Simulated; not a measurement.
Consider the ligand exchange at a B–C bond: `B/C=C(\F)Cl` + `N=CO` → `BOC=N` + `C=C(F)Cl`.

Program: an electronic-structure code. Geometries: PBE0-D4/def2-TZVP. ΔE: electronic, gas phase. CCSD(T)/CBS is the MP2 limit (def2-TZVPP, def2-QZVPP) plus CCSD(T) − MP2 in def2-TZVPP, frozen cores. This one scheme is used for every species. DFT in def2-TZVPP. B3LYP here is the variant with VWN-RPA as its local correlation; programs differ in this. One conformer a species, not always the lowest.

`B/C=C(\F)Cl`:

Z-matrix (Å, degrees):
```
B
C 1 1.525
H 1 1.193 2 120.7
H 1 1.195 2 119.4 3 -180.0
C 2 1.337 1 122.4 3 -0.0
H 2 1.084 1 122.7 3 -180.0
Cl 5 1.706 2 125.2 1 -180.0
F 5 1.312 2 123.9 1 0.0
```

`N=CO`:

Z-matrix (Å, degrees):
```
C
O 1 1.336
N 1 1.258 2 122.1
H 1 1.092 2 110.5 3 -180.0
H 2 0.968 1 106.6 3 -0.0
H 3 1.014 1 111.3 2 180.0
```

`BOC=N`:

Cartesian coordinates in Å:
```
B 0.649 1.150 0.699
O 0.306 -0.160 0.838
C -0.239 -0.895 -0.162
N -1.091 -0.417 -0.945
H 0.657 1.657 -0.382
H 0.976 1.706 1.703
H 0.138 -1.920 -0.139
H -1.396 -1.120 -1.612
```

`C=C(F)Cl`:

Z-matrix (Å, degrees):
```
C
C 1 1.318
H 1 1.081 2 119.5
H 1 1.079 2 120.5 3 -180.0
F 2 1.324 1 122.7 3 -0.0
Cl 2 1.709 1 125.5 3 -180.0
```

CCSD(T)/CBS gives -17.9 kcal/mol.

Question: Another level gave -15.1 kcal/mol. Which?
A. B3LYP/def2-TZVPP
B. CAM-B3LYP/def2-TZVPP
C. PBE0/def2-TZVPP
D. HF/def2-TZVPP

Answer: C. PBE0 -15.1, B3LYP -17.1, CAM-B3LYP -18.3, HF/def2-TZVPP -19.7 kcal/mol.

Largest T1 diagnostic among the species: 0.015.

At CCSD(T), def2-SVP lies −2.2 kcal/mol from the extrapolated value and def2-TZVPP −0.1 kcal/mol. From PBE to PBE0 (25 % exact exchange), in def2-TZVPP and without D4, ΔE moves by −1.0 kcal/mol.

CCSD(T)/CBS has its own doubt, a few kJ/mol and more with outer-core shells, so smaller differences from it don't rank the levels.

Wall times of runs on species here (6 to 8 atoms): PBE0-D4/def2-TZVPP single point (4 runs), 0.85 to 3.2 s each; CCSD(T)/def2-SVP single point (4 runs), 0.55 to 4.1 s each; MP2/def2-QZVPP single point (3 runs), 14 to 21 s each; CCSD(T)/def2-TZVPP single point (4 runs), 8 s to 1.7 min each; PBE0-D4/def2-TZVP vibrational analysis (4 runs), 23 s to 2.2 min each; CCSD(T)/def2-QZVPP single point, 9.2 min. They ran on 2 threads of Arm Neoverse V1 or Arm Neoverse V2 (where recorded). Some hosts were shared, and the program was a development build.
